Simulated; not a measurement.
# Molecular dynamics of CH9NOSi

Input file:

```yaml
crystal:
  periodic: [false, false, false]
  atoms:
    - { symbol: Si, position_ang: [-0.942061, -0.449753, 0.385751] }
    - { symbol: H, position_ang: [-0.857015, -0.934524, -1.321453] }
    - { symbol: H, position_ang: [-2.44804, -0.491623, 0.311085] }
    - { symbol: H, position_ang: [-0.695068, 0.346858, 1.665428] }
    - { symbol: "N", position_ang: [0.097203, -1.796257, 0.737128] }
    - { symbol: H, position_ang: [-0.394651, 0.118825, -1.38477] }
    - { symbol: O, position_ang: [-0.282522, 1.008117, -0.676737] }
    - { symbol: C, position_ang: [1.007665, 1.582834, -0.439645] }
    - { symbol: H, position_ang: [0.355019, -1.993371, 1.707114] }
    - { symbol: H, position_ang: [0.140734, -2.621147, 0.135639] }
    - { symbol: H, position_ang: [1.234134, 2.303125, -1.250339] }
    - { symbol: H, position_ang: [1.800081, 0.804367, -0.39626] }
    - { symbol: H, position_ang: [0.984521, 2.122649, 0.52726] }
basis:
  gaussian: { orbitals: def2-SVP }
hamiltonian:
  xc: pbe
md:
  timestep: 0.5
  n_steps: 200
  ensemble: nve
  temperature: 100.0
  initial_velocities: maxwell_boltzmann
  seed: 8715
```

Command:

```bash
$ dft run input.yaml --threads 2 --pin off --max-ram 3072MiB --backend cpu --events-out ev --progress --plain --runs-dir out
```

It starts at the highest image of a converged band, a first-order saddle point between two minima.

Output, in part (one step line in 4, the closing report, with atoms numbered from 0):

```
md step     0: t =     0.00 fs  T =   100.0 K  F+E_penalty+E_count = -12581.18245645 eV  E_kin = 0.142186 eV  conserved = -12581.04027045 eV  (27 SCF iters)
md step     4: t =     2.00 fs  T =    66.4 K  F+E_penalty+E_count = -12581.13392177 eV  E_kin = 0.094421 eV  conserved = -12581.03950059 eV  (32 SCF iters)
md step     8: t =     4.00 fs  T =    51.7 K  F+E_penalty+E_count = -12581.11313339 eV  E_kin = 0.073526 eV  conserved = -12581.03960743 eV  (31 SCF iters)
md step    12: t =     6.00 fs  T =    54.8 K  F+E_penalty+E_count = -12581.11779591 eV  E_kin = 0.077935 eV  conserved = -12581.03986117 eV  (32 SCF iters)
md step    16: t =     8.00 fs  T =    44.1 K  F+E_penalty+E_count = -12581.10221339 eV  E_kin = 0.062673 eV  conserved = -12581.03954046 eV  (33 SCF iters)
md step    20: t =    10.00 fs  T =    53.4 K  F+E_penalty+E_count = -12581.11572214 eV  E_kin = 0.075917 eV  conserved = -12581.03980471 eV  (32 SCF iters)
md step    24: t =    12.00 fs  T =    58.0 K  F+E_penalty+E_count = -12581.12207543 eV  E_kin = 0.082404 eV  conserved = -12581.03967193 eV  (32 SCF iters)
md step    28: t =    14.00 fs  T =    64.6 K  F+E_penalty+E_count = -12581.13150586 eV  E_kin = 0.091826 eV  conserved = -12581.03968012 eV  (32 SCF iters)
md step    32: t =    16.00 fs  T =    80.3 K  F+E_penalty+E_count = -12581.15375664 eV  E_kin = 0.114144 eV  conserved = -12581.03961278 eV  (32 SCF iters)
md step    36: t =    18.00 fs  T =   105.9 K  F+E_penalty+E_count = -12581.19031389 eV  E_kin = 0.150532 eV  conserved = -12581.03978214 eV  (28 SCF iters)
md step    40: t =    20.00 fs  T =   143.2 K  F+E_penalty+E_count = -12581.24271000 eV  E_kin = 0.203654 eV  conserved = -12581.03905581 eV  (31 SCF iters)
md step    44: t =    22.00 fs  T =   271.5 K  F+E_penalty+E_count = -12581.42599934 eV  E_kin = 0.386004 eV  conserved = -12581.03999526 eV  (31 SCF iters)
md step    48: t =    24.00 fs  T =   392.9 K  F+E_penalty+E_count = -12581.59852974 eV  E_kin = 0.558699 eV  conserved = -12581.03983063 eV  (31 SCF iters)
md step    52: t =    26.00 fs  T =   541.5 K  F+E_penalty+E_count = -12581.80966774 eV  E_kin = 0.769960 eV  conserved = -12581.03970755 eV  (30 SCF iters)
md step    56: t =    28.00 fs  T =   726.5 K  F+E_penalty+E_count = -12582.07328815 eV  E_kin = 1.032960 eV  conserved = -12581.04032851 eV  (30 SCF iters)
md step    60: t =    30.00 fs  T =   865.8 K  F+E_penalty+E_count = -12582.27085650 eV  E_kin = 1.231052 eV  conserved = -12581.03980414 eV  (30 SCF iters)
md step    64: t =    32.00 fs  T =  1001.9 K  F+E_penalty+E_count = -12582.46489614 eV  E_kin = 1.424573 eV  conserved = -12581.04032360 eV  (31 SCF iters)
md step    68: t =    34.00 fs  T =  1104.7 K  F+E_penalty+E_count = -12582.61100206 eV  E_kin = 1.570725 eV  conserved = -12581.04027745 eV  (30 SCF iters)
md step    72: t =    36.00 fs  T =  1159.2 K  F+E_penalty+E_count = -12582.68832646 eV  E_kin = 1.648181 eV  conserved = -12581.04014497 eV  (30 SCF iters)
md step    76: t =    38.00 fs  T =  1170.7 K  F+E_penalty+E_count = -12582.70476664 eV  E_kin = 1.664620 eV  conserved = -12581.04014679 eV  (30 SCF iters)
md step    80: t =    40.00 fs  T =  1138.6 K  F+E_penalty+E_count = -12582.65927433 eV  E_kin = 1.618940 eV  conserved = -12581.04033423 eV  (29 SCF iters)
md step    84: t =    42.00 fs  T =  1063.5 K  F+E_penalty+E_count = -12582.55217596 eV  E_kin = 1.512126 eV  conserved = -12581.04005000 eV  (29 SCF iters)
md step    88: t =    44.00 fs  T =  1003.4 K  F+E_penalty+E_count = -12582.46616071 eV  E_kin = 1.426662 eV  conserved = -12581.03949911 eV  (29 SCF iters)
md step    92: t =    46.00 fs  T =   995.5 K  F+E_penalty+E_count = -12582.45582686 eV  E_kin = 1.415486 eV  conserved = -12581.04034053 eV  (30 SCF iters)
md step    96: t =    48.00 fs  T =   954.2 K  F+E_penalty+E_count = -12582.39611077 eV  E_kin = 1.356669 eV  conserved = -12581.03944155 eV  (29 SCF iters)
md step   100: t =    50.00 fs  T =   973.0 K  F+E_penalty+E_count = -12582.42372279 eV  E_kin = 1.383454 eV  conserved = -12581.04026866 eV  (29 SCF iters)
md step   104: t =    52.00 fs  T =   991.3 K  F+E_penalty+E_count = -12582.44917920 eV  E_kin = 1.409443 eV  conserved = -12581.03973609 eV  (30 SCF iters)
md step   108: t =    54.00 fs  T =  1031.1 K  F+E_penalty+E_count = -12582.50601081 eV  E_kin = 1.466024 eV  conserved = -12581.03998730 eV  (30 SCF iters)
md step   112: t =    56.00 fs  T =  1075.5 K  F+E_penalty+E_count = -12582.56903388 eV  E_kin = 1.529160 eV  conserved = -12581.03987384 eV  (30 SCF iters)
md step   116: t =    58.00 fs  T =  1114.6 K  F+E_penalty+E_count = -12582.62530463 eV  E_kin = 1.584854 eV  conserved = -12581.04045029 eV  (31 SCF iters)
md step   120: t =    60.00 fs  T =  1111.9 K  F+E_penalty+E_count = -12582.62071981 eV  E_kin = 1.580959 eV  conserved = -12581.03976085 eV  (30 SCF iters)
md step   124: t =    62.00 fs  T =  1110.2 K  F+E_penalty+E_count = -12582.61895138 eV  E_kin = 1.578526 eV  conserved = -12581.04042573 eV  (30 SCF iters)
md step   128: t =    64.00 fs  T =  1050.8 K  F+E_penalty+E_count = -12582.53384531 eV  E_kin = 1.494133 eV  conserved = -12581.03971217 eV  (30 SCF iters)
md step   132: t =    66.00 fs  T =   992.7 K  F+E_penalty+E_count = -12582.45150902 eV  E_kin = 1.411499 eV  conserved = -12581.04000987 eV  (30 SCF iters)
md step   136: t =    68.00 fs  T =   953.4 K  F+E_penalty+E_count = -12582.39512359 eV  E_kin = 1.355576 eV  conserved = -12581.03954725 eV  (30 SCF iters)
md step   140: t =    70.00 fs  T =   950.4 K  F+E_penalty+E_count = -12582.39159529 eV  E_kin = 1.351303 eV  conserved = -12581.04029259 eV  (30 SCF iters)
md step   144: t =    72.00 fs  T =   933.3 K  F+E_penalty+E_count = -12582.36608303 eV  E_kin = 1.327043 eV  conserved = -12581.03904002 eV  (30 SCF iters)
md step   148: t =    74.00 fs  T =   995.0 K  F+E_penalty+E_count = -12582.45528348 eV  E_kin = 1.414746 eV  conserved = -12581.04053796 eV  (30 SCF iters)
md step   152: t =    76.00 fs  T =  1016.8 K  F+E_penalty+E_count = -12582.48509108 eV  E_kin = 1.445756 eV  conserved = -12581.03933492 eV  (31 SCF iters)
md step   156: t =    78.00 fs  T =  1088.3 K  F+E_penalty+E_count = -12582.58800215 eV  E_kin = 1.547365 eV  conserved = -12581.04063759 eV  (29 SCF iters)
md step   160: t =    80.00 fs  T =  1105.4 K  F+E_penalty+E_count = -12582.61132650 eV  E_kin = 1.571773 eV  conserved = -12581.03955336 eV  (30 SCF iters)
md step   164: t =    82.00 fs  T =  1131.1 K  F+E_penalty+E_count = -12582.64864968 eV  E_kin = 1.608265 eV  conserved = -12581.04038508 eV  (30 SCF iters)
md step   168: t =    84.00 fs  T =  1111.1 K  F+E_penalty+E_count = -12582.61959254 eV  E_kin = 1.579804 eV  conserved = -12581.03978877 eV  (30 SCF iters)
md step   172: t =    86.00 fs  T =  1084.8 K  F+E_penalty+E_count = -12582.58304251 eV  E_kin = 1.542497 eV  conserved = -12581.04054543 eV  (30 SCF iters)
md step   176: t =    88.00 fs  T =  1011.0 K  F+E_penalty+E_count = -12582.47717500 eV  E_kin = 1.437558 eV  conserved = -12581.03961688 eV  (30 SCF iters)
md step   180: t =    90.00 fs  T =   968.5 K  F+E_penalty+E_count = -12582.41704109 eV  E_kin = 1.377136 eV  conserved = -12581.03990477 eV  (30 SCF iters)
md step   184: t =    92.00 fs  T =   944.3 K  F+E_penalty+E_count = -12582.38244076 eV  E_kin = 1.342634 eV  conserved = -12581.03980709 eV  (30 SCF iters)
md step   188: t =    94.00 fs  T =   939.6 K  F+E_penalty+E_count = -12582.37578310 eV  E_kin = 1.335919 eV  conserved = -12581.03986435 eV  (29 SCF iters)
md step   192: t =    96.00 fs  T =   978.5 K  F+E_penalty+E_count = -12582.43109944 eV  E_kin = 1.391358 eV  conserved = -12581.03974116 eV  (27 SCF iters)
md step   196: t =    98.00 fs  T =  1052.8 K  F+E_penalty+E_count = -12582.53712438 eV  E_kin = 1.496999 eV  conserved = -12581.04012537 eV  (30 SCF iters)
md step   200: t =   100.00 fs  T =  1110.2 K  F+E_penalty+E_count = -12582.61845861 eV  E_kin = 1.578564 eV  conserved = -12581.03989505 eV  (27 SCF iters)
Total energy: -12582.61850928 eV, -462.4027014107 hartree
Atom 0 at    -0.835609    -0.167239     0.585993 Å, force    -2.006942    -0.909819     1.313509 eV/Å
Atom 1 at    -1.993955    -6.094421    -6.997860 Å, force     0.620824     0.705885    -0.006138 eV/Å
Atom 2 at    -2.222836    -0.328505     0.003149 Å, force     0.165478    -0.273630     0.267969 eV/Å
Atom 3 at    -0.832551     0.231885     2.038417 Å, force    -0.043114     0.082743     0.067570 eV/Å
Atom 4 at     0.060122    -1.622020     0.607619 Å, force    -0.018636    -0.650148    -1.228317 eV/Å
Atom 5 at    -1.466574    -5.494536    -7.003386 Å, force    -0.620799    -0.705870     0.006091 eV/Å
Atom 6 at    -0.341673     1.051930    -0.352858 Å, force     1.537857     1.630894    -1.242807 eV/Å
Atom 7 at     0.999260     1.510240    -0.218441 Å, force    -0.569426     0.485093    -0.088874 eV/Å
Atom 8 at     0.838490    -1.675733     1.250216 Å, force     0.474842    -0.241979     0.203143 eV/Å
Atom 9 at     0.249067    -2.066575    -0.314589 Å, force     0.081666     0.078723     0.761122 eV/Å
Atom 10 at     1.235449     2.196816    -1.041691 Å, force     0.036871     0.242573    -0.290939 eV/Å
Atom 11 at     1.742694     0.713764    -0.224696 Å, force     0.402744    -0.774058    -0.148687 eV/Å
Atom 12 at     1.158209     2.049472     0.728213 Å, force    -0.061366     0.329594     0.386358 eV/Å
Dipole moment:     0.535578    -0.132120    -0.025726 e Å
```

All steps were run. The conserved energy stayed within 0.095 meV per atom of its start (net change 0.029 meV per atom), so the integration is sound. The system heated up, since it started high on the potential surface and ran downhill. A run of 0.1 ps of so small a system gives no equilibrium averages. The orbitals stay closed-shell, which can raise the energy where a bond breaks towards radicals; this wasn't checked here.

The step under study would form Si1–O7, H2–H6 and break Si1–H2, H6–O7. These pairs go: Si1–O7 1.92 → 1.62 Å, H2–H6 1.15 → 0.80 Å, Si1–H2 1.78 → 9.69 Å, H6–O7 1.14 → 9.40 Å. In the last frame they stand as after the step (other bonds may differ from the relaxed reactants and products). It ends as CH7NOSi + H2. Pairs count as bonded within 1.25 times the sum of covalent radii (0.12 Å more for H–H).

Last frame:

```xyz
13
Properties=species:S:1:pos:R:3
Si -0.836 -0.167 0.586
H -1.994 -6.094 -6.998
H -2.223 -0.329 0.003
H -0.833 0.232 2.038
N 0.060 -1.622 0.608
H -1.467 -5.495 -7.003
O -0.342 1.052 -0.353
C 0.999 1.510 -0.218
H 0.839 -1.676 1.250
H 0.249 -2.067 -0.315
H 1.235 2.197 -1.042
H 1.743 0.714 -0.225
H 1.158 2.050 0.728
```

Run time: 6.1 min on 2 threads of Arm Neoverse V1, with other jobs on the host, peak memory 0.14 GiB.
